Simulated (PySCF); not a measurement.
## Solvent effects on NMR parameters

Numbering as in the mapped SMILES `[CH3:1][CH2:2][C:3](=[O:4])[C@@H:5]1[CH2:6][CH2:7][C@@H:8]([CH3:9])[CH2:10]1`. Hydrogens are named by the atom that carries them. Ha(C6), Ha(C7), Ha(C10) are cis to C3 on the ring; Ha(C2) is pro-R; Hb(C2) is pro-S; Hb(C6), Hb(C7), Hb(C10) are trans to C3 on the ring.

GIAO PBE0/pcSseg-1 in PySCF on one PBE0-D3(BJ)/def2-SVP conformer, non-relativistic, equivalent nuclei averaged. Solvents enter as an IEF-PCM continuum (chloroform with ε = 4.7, dichloromethane with ε = 8.9) around the gas-phase geometry. Shifts are referred to TMS computed in the same medium.

In chloroform, δ in ppm: C3 220.8, C5 50.9, C7 39.7, C8 38.3, C2 37.6, C10 36.4, C6 34.6, C9 20.5, C1 9.3, H(C5) 2.90, Hb(C2) 2.60, Ha(C10) 2.25, Ha(C2) 2.20, Hb(C6) 2.06. Dipole moment 3.36 D.

**Question.** How does each δ change in the more polar medium?

**Answer.** 
```csv
atoms,environment,"Δδ, dichloromethane"
C3,ketone carbonyl carbon,+1.2
C5,sp3 CH α to a carbonyl,+0.2
C7,sp3 CH2 in a ring,+0.1
C8,sp3 CH in a ring,+0.2
C2,sp3 CH2 α to a carbonyl,+0.2
C10,sp3 CH2 in a ring,+0.1
C6,sp3 CH2 in a ring,+0.1
C9,methyl carbon,0.0
C1,methyl carbon,+0.1
H(C5),hydrogen on an sp3 CH α to a carbonyl,+0.06
Hb(C2),hydrogen on an sp3 CH2 α to a carbonyl,+0.05
Ha(C10),hydrogen on an sp3 CH2 in a ring,-0.06
Ha(C2),hydrogen on an sp3 CH2 α to a carbonyl,+0.05
Hb(C6),hydrogen on an sp3 CH2 in a ring,+0.03
```

Changes are relative to chloroform. The dipole moment becomes 3.55 D in dichloromethane.

**Question.** Which nuclei move most (in ppm), and what does the model miss?

**Answer.** C3 (ketone carbonyl carbon, +1.2 ppm) in dichloromethane. A continuum only polarises the solute; specific hydrogen bonds, the anisotropy of aromatic solvents and changes of geometry or conformer are outside it.

Timing: of two timed runs behind this (PBE0/pcSseg-1 NMR shielding; inputs of 26 atoms), the shorter needed 44 s of wall time and the longer 47 s, on one thread of Intel Xeon 6975P-C. The hosts were shared, so the times are rough.
